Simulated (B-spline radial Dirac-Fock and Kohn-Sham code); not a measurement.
## Conversion-electron coefficients: Pa, 124 keV

Z = 91 (protactinium), transition energy 124 keV. Method: a Dirac-Hartree-Slater potential of the neutral atom with a Latter tail (no hole, which puts coefficients of high multipoles low close above an edge), finite nucleus with surface currents. Computed with a radial finite-basis atomic code. Subshells that would emit electrons below 1 keV are left out.

```
subshell  electron energy (keV)        E1        E3        M2        M3     M5
       K                  11.40     0.230     0.153      40.7      55.0   23.6
      L1                 102.89    0.0278      2.34      15.0       104   4530
      L2                 103.69    0.0136      44.9      1.89      16.8   1090
      L3                 107.27    0.0114      23.4      3.28       136  28300
      M1                 118.63   0.00642     0.793      3.96      31.5   1890
      M2                 119.00   0.00323      13.1     0.547      5.35    431
      M3                 119.83   0.00285      6.91     0.958      42.9  11200
      M4                 120.39  0.000185     0.264    0.0166     0.748    331
      M5                 120.56  0.000202     0.353   0.00101     0.475   1550
      N1                 122.61   0.00174     0.235      1.11      9.10    589
      N2                 122.78  0.000853      3.64     0.151      1.52    129
      N3                 122.99  0.000752      1.90     0.262      12.0   3320
      N4                 123.26  5.43e-05    0.0809   0.00510     0.234    108
      N5                 123.29  5.90e-05     0.109  0.000303     0.148    499
      N6                 123.63  5.81e-07  0.000199  3.68e-06  0.000413   1.70
      N7                 123.64  7.07e-07  0.000107  1.96e-06  2.57e-05   2.15
   total                            0.300      99.8      68.4       422  55300
```

**Question.** For a pure M5 transition, what fraction of decays emits a photon?

**Answer.** 1/(1 + α) = 1.81e-05 with the total α = 55300; the total includes the outer subshells that are not listed.
